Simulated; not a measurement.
Reactions of `OC(F)[O][GeH3]`.

Gas-phase electronic energies from the program, PBE0-D4/def2-TZVP geometries. CCSD(T)/CBS adds triple-zeta CCSD(T) − MP2 to the extrapolated MP2 energy (def2 sets, frozen cores). This one scheme is used for every species. DFT in def2-TZVPP. def2 core potentials past Kr. For Br, Ge, Te outer-core shells are correlated without core-valence functions, which leaves a few kJ/mol of doubt a bond. Scalar relativity is left out up to krypton. One conformer a species, not always the lowest. Close contacts that the SMILES don't draw, and that count in the energies: Br···B 2.32 Å in `BCBr`.

```json
{"reaction": "`OC(F)[O][GeH3]` + `BCBr` → `B[CH]([GeH3])Br` + `OC(O)F`", "r2SCAN-D4 (kJ/mol)": "53", "CCSD(T)/CBS(def2) (kJ/mol)": "45"}
{"reaction": "`OC(F)[O][GeH3]` + H₂Te → `OC(F)[TeH]` + `[OH][GeH3]`", "r2SCAN-D4 (kJ/mol)": "35", "CCSD(T)/CBS(def2) (kJ/mol)": "30"}
{"reaction": "`OC(F)[O][GeH3]` + `C[SiH2]O` → `C[SiH2][O][GeH3]` + `OC(O)F`", "r2SCAN-D4 (kJ/mol)": "-3", "CCSD(T)/CBS(def2) (kJ/mol)": "-5"}
{"reaction": "`OC(F)[O][GeH3]` + `C=C(N)O` → `C=C(N)[O][GeH3]` + `OC(O)F`", "r2SCAN-D4 (kJ/mol)": "15", "CCSD(T)/CBS(def2) (kJ/mol)": "10"}
{"reaction": "`OC(F)[O][GeH3]` + CH₃NH₂ → `C[NH][GeH3]` + `OC(O)F`", "r2SCAN-D4 (kJ/mol)": "38", "CCSD(T)/CBS(def2) (kJ/mol)": "34"}
{"reaction": "`OC(F)[O][GeH3]` + `CCSC` → `C[S][GeH3]` + `CCOC(O)F`", "r2SCAN-D4 (kJ/mol)": "21", "CCSD(T)/CBS(def2) (kJ/mol)": "25"}
{"reaction": "`OC(F)[O][GeH3]` + HCl → `OC(F)Cl` + `[OH][GeH3]`", "r2SCAN-D4 (kJ/mol)": "31", "CCSD(T)/CBS(def2) (kJ/mol)": "34"}
{"reaction": "`OC(F)[O][GeH3]` + `[SiH3][SiH2][SiH3]` → `[SiH3][SiH2][SiH2][GeH3]` + `OC(O)F`", "r2SCAN-D4 (kJ/mol)": "6", "CCSD(T)/CBS(def2) (kJ/mol)": "7"}
{"reaction": "`OC(F)[O][GeH3]` + `O[SiH2]O` → `O[SiH](O)[GeH3]` + `OC(O)F`", "r2SCAN-D4 (kJ/mol)": "26", "CCSD(T)/CBS(def2) (kJ/mol)": "30"}
```

Largest T1 diagnostic: 0.013, for `[SiH3][SiH2][SiH3]`.

Wall-clock times of runs on species here (2 to 14 atoms): PBE0-D4/def2-TZVPP single point (22 runs), 0.2 to 6 s each on 2 to 8 threads, plus one NVIDIA H100 GPU for one of the runs; PBE0-D4/def2-TZVP vibrational analysis (19 runs), 1.5 s to 3.2 min each on 2 to 8 threads. They ran on various AMD EPYC, Arm Neoverse and Intel Xeon processors (where recorded). Some hosts and some GPUs were shared, so the times are rough. The program was a development build.
